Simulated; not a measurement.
**Nudged elastic band run: B₉CN₉O₂**

input.yaml

```yaml
crystal:
  lattice:
    - [7.53, 0.0, 0.0]
    - [-3.765, 6.521171, 0.0]
    - [0.0, 0.0, 11.0]
  atoms:
    - { symbol: B, position: [0.01282716, 0.03013127, 0.07931536] }
    - { symbol: "N", position: [0.23526985, 0.14121513, 0.07990101] }
    - { symbol: B, position: [0.01302816, 0.36339509, 0.07934009] }
    - { symbol: "N", position: [0.23527763, 0.47456524, 0.0790601] }
    - { symbol: B, position: [0.01309231, 0.69671643, 0.07970352] }
    - { symbol: "N", position: [0.23526699, 0.80788786, 0.07924612] }
    - { symbol: B, position: [0.34656426, 0.03000354, 0.07932026] }
    - { symbol: "N", position: [0.56861907, 0.14122502, 0.07880466] }
    - { symbol: B, position: [0.34637198, 0.3636318, 0.07929921] }
    - { symbol: "N", position: [0.56856272, 0.47452409, 0.08003559] }
    - { symbol: B, position: [0.34638598, 0.6967901, 0.07941362] }
    - { symbol: "N", position: [0.56860038, 0.80788261, 0.07955146] }
    - { symbol: B, position: [0.67971729, 0.03013866, 0.07917845] }
    - { symbol: "N", position: [0.90191137, 0.14121095, 0.07876551] }
    - { symbol: B, position: [0.67974839, 0.36334395, 0.0795973] }
    - { symbol: "N", position: [0.90193843, 0.47454465, 0.07965008] }
    - { symbol: B, position: [0.67966836, 0.69683362, 0.07993336] }
    - { symbol: "N", position: [0.90195701, 0.80791924, 0.08001897] }
    - { symbol: C, position: [0.24380433, 0.15323384, 0.37455205] }
    - { symbol: O, position: [0.13298066, 0.22011016, 0.37446328] }
    - { symbol: O, position: [0.35469989, 0.08643992, 0.37539559] }
basis:
  ecutwfc: 420.0
kpoints:
  mp_grid: { grid: [2, 2, 1] }
hamiltonian:
  xc: pbe
  dispersion: d3bj
scf:
  occupations: { method: gaussian, width: 0.02 }
  lower_state_search: "off"
neb:
  images: 7
  f_tol: 0.05
  initial_path: idpp
  max_iterations: 35
  final_atoms:
    - { symbol: B, position: [-0.02302185, -0.01093308, 0.07616278] }
    - { symbol: "N", position: [0.20126393, 0.10007392, 0.07696695] }
    - { symbol: B, position: [-0.02806244, 0.31879695, 0.10855556] }
    - { symbol: "N", position: [0.21093245, 0.43838187, 0.09122601] }
    - { symbol: B, position: [-0.0229367, 0.65385789, 0.07629497] }
    - { symbol: "N", position: [0.20126923, 0.76708123, 0.07735973] }
    - { symbol: B, position: [0.31290841, -0.01062958, 0.07462323] }
    - { symbol: "N", position: [0.53409594, 0.09997741, 0.07205082] }
    - { symbol: B, position: [0.31794223, 0.31893443, 0.07647283] }
    - { symbol: "N", position: [0.53547743, 0.43328657, 0.06494659] }
    - { symbol: B, position: [0.31814196, 0.66498551, 0.07727925] }
    - { symbol: "N", position: [0.53551867, 0.7680163, 0.06576869] }
    - { symbol: B, position: [0.64738132, -0.00941188, 0.07095588] }
    - { symbol: "N", position: [0.8656828, 0.09747551, 0.07901193] }
    - { symbol: B, position: [0.64737847, 0.32249809, 0.07041589] }
    - { symbol: "N", position: [0.86560686, 0.43405791, 0.0793966] }
    - { symbol: B, position: [0.64664999, 0.65635159, 0.06718545] }
    - { symbol: "N", position: [0.86762149, 0.7667203, 0.06996477] }
    - { symbol: C, position: [0.58378881, 0.52517976, 0.35571858] }
    - { symbol: O, position: [0.10894622, 0.3869673, 0.21477351] }
    - { symbol: O, position: [0.53268288, 0.36909955, 0.39759723] }
  order_check: true
```

Launched with:

```bash
$ dft run input.yaml --threads 1 --pin off --max-ram 3072MiB --backend cpu --events-out ev --progress --plain --runs-dir out
```

Output, in part (warnings, iteration lines):

```
NEB end point (image 0): max|allowed force component| = 3.408e-3 eV/Å (the criterion of neb.relax_end_points is 1.000e-2)
NEB end point (image 8): max|allowed force component| = 1.595e-2 eV/Å (the criterion of neb.relax_end_points is 1.000e-2)
NEB iter   1: max|band force component| = 7.894e0 eV/Å  barrier→ = 7.5231 eV  barrier← = 3.0780 eV  Δτ_max = 0.2000 Å  (183 SCF iters)
NEB iter   2: max|band force component| = 8.106e0 eV/Å  barrier→ = 7.2409 eV  barrier← = 2.7958 eV  Δτ_max = 0.1033 Å  (91 SCF iters)
NEB iter   3: max|band force component| = 9.799e0 eV/Å  barrier→ = 7.0825 eV  barrier← = 2.6374 eV  Δτ_max = 0.0509 Å  (71 SCF iters)
NEB iter   4: max|band force component| = 5.251e0 eV/Å  barrier→ = 6.9413 eV  barrier← = 2.4962 eV  Δτ_max = 0.1021 Å  (71 SCF iters)
NEB iter   5: max|band force component| = 5.425e0 eV/Å  barrier→ = 6.5323 eV  barrier← = 2.0872 eV  Δτ_max = 0.1033 Å  (63 SCF iters)
NEB iter   6: max|band force component| = 4.952e0 eV/Å  barrier→ = 5.9854 eV  barrier← = 1.5403 eV  Δτ_max = 0.1030 Å  (60 SCF iters)
NEB iter   7: max|band force component| = 3.436e0 eV/Å  barrier→ = 5.4707 eV  barrier← = 1.0256 eV  Δτ_max = 0.1036 Å  (58 SCF iters)
NEB iter   8: max|band force component| = 6.872e0 eV/Å  barrier→ = 4.9587 eV  barrier← = 0.5136 eV  Δτ_max = 0.0509 Å  (57 SCF iters)
[... lines left out ...]
```

The forces met the threshold. Beside the main top the profile has a ripple of under 15 meV (maxima at images 1, 4), which may be a very shallow well or noise. Neighbouring images differ by up to 4.8 eV, so the band resolves the path poorly. By the program's own check the climbing image is of a kind that is not told: the force calls were inconclusive, a negative curvature could not be distinguished from the path's own, the only one lies far off the path, or fixed occupations may fill a level only in part (lowest curvatures found: -11.51 and 0.16 eV/Å²). Limits of this set-up: coarse k mesh, slab without dipole correction.

Final band (atoms are numbered from 1 in the order of the input):

```
image  path coordinate (Å)  energy (eV)  C19–O20 (Å)  B3–O20 (Å)  N4–O20 (Å)
    0                 0.00         0.00         1.17        3.67        3.65
    1                 1.84         0.01         1.17        3.45        3.52
    2                 3.67         0.00         1.17        3.29        3.50
    3                 5.51         0.03         1.17        3.11        3.27
    4                 7.35         4.80         1.85        1.51        1.74
    5                 9.13         4.48         2.90        1.47        1.51
    6                10.92         4.46         3.06        1.47        1.51
    7                12.71         4.45         3.18        1.47        1.51
    8                14.50         4.45         3.54        1.47        1.51
```

Run time: 31 min on 1 thread of Intel(R) Xeon(R) CPU @ 2.80GHz (Skylake/Cascade Lake) (shared host), peak memory 1.2 GiB.
